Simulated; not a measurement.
Species: As+. Configuration: [Ar] 3d9.75 4s2 4p2 5s0.25 (fractional occupations, a model configuration). Calculated with a radial shooting solver on a logarithmic mesh with Libxc functionals: Dirac Kohn-Sham, BLYP, spin-unpolarised, spherical densities, finite nucleus; open shells fill j = l - 1/2 first; Fermi nuclear charge, rms radius 4.0968 fm.

Normalised radial functions P(r) = r R(r) (large component), r in bohr:

| r | 3p3/2 | 3d3/2 |
|---|---|---|
| 0.00771 | 0.0217 | 0.0003 |
| 0.008904 | 0.0283 | 0.0004 |
| 0.01028 | 0.0368 | 0.0006 |
| 0.01197 | 0.0484 | 0.0009 |
| 0.01383 | 0.0625 | 0.0013 |
| 0.0161 | 0.0814 | 0.0020 |
| 0.01859 | 0.1040 | 0.0030 |
| 0.02147 | 0.1320 | 0.0044 |
| 0.02499 | 0.1684 | 0.0066 |
| 0.02886 | 0.2103 | 0.0097 |
| 0.0336 | 0.2629 | 0.0145 |
| 0.0388 | 0.3211 | 0.0211 |
| 0.04481 | 0.3867 | 0.0304 |
| 0.05217 | 0.4625 | 0.0443 |
| 0.06025 | 0.5373 | 0.0628 |
| 0.07014 | 0.6140 | 0.0896 |
| 0.08101 | 0.6774 | 0.1240 |
| 0.09431 | 0.7239 | 0.1721 |
| 0.1089 | 0.7369 | 0.2311 |
| 0.1258 | 0.7073 | 0.3051 |
| 0.1464 | 0.6172 | 0.4006 |
| 0.1691 | 0.4676 | 0.5073 |
| 0.1969 | 0.2398 | 0.6346 |
| 0.2274 | -0.0346 | 0.7640 |
| 0.2626 | -0.3473 | 0.8942 |
| 0.3057 | -0.6874 | 1.0217 |
| 0.353 | -0.9817 | 1.1210 |
| 0.411 | -1.2215 | 1.1903 |
| 0.4746 | -1.3507 | 1.2124 |
| 0.5525 | -1.3681 | 1.1849 |
| 0.6381 | -1.2776 | 1.1129 |
| 0.737 | -1.1067 | 1.0033 |
| 0.8579 | -0.8762 | 0.8590 |
| 0.9908 | -0.6479 | 0.7083 |
| 1.153 | -0.4303 | 0.5485 |
| 1.332 | -0.2659 | 0.4080 |
| 1.538 | -0.1486 | 0.2864 |
| 1.791 | -0.0711 | 0.1835 |
| 2.068 | -0.0310 | 0.1113 |
| 2.408 | -0.0110 | 0.0597 |
| 2.781 | -0.0035 | 0.0299 |
| 3.212 | -0.0009 | 0.0133 |
| 3.739 | -0.0002 | 0.0049 |
| 4.318 | 0.0000 | 0.0016 |
| 5.027 | 0.0000 | 0.0004 |
| 5.805 | 0.0000 | 0.0001 |
| 6.758 | 0.0000 | 0.0000 |
| 7.805 | 0.0000 | 0.0000 |
| 9.014 | 0.0000 | 0.0000 |
| 10.49 | 0.0000 | 0.0000 |
| 12.12 | 0.0000 | 0.0000 |
| 14.11 | 0.0000 | 0.0000 |
| 16.29 | 0.0000 | 0.0000 |

3p3/2: eigenvalue -145.52 eV, 1 radial node at r = 0.224 bohr, <r> = 0.619 bohr, 90 % of the charge inside 0.949 bohr. 3d3/2: eigenvalue -54.577 eV, 0 radial nodes, <r> = 0.668 bohr, 90 % of the charge inside 1.12 bohr.

Run time: the calculation behind this needed 0.16 s of wall time on one thread (processor not recorded).
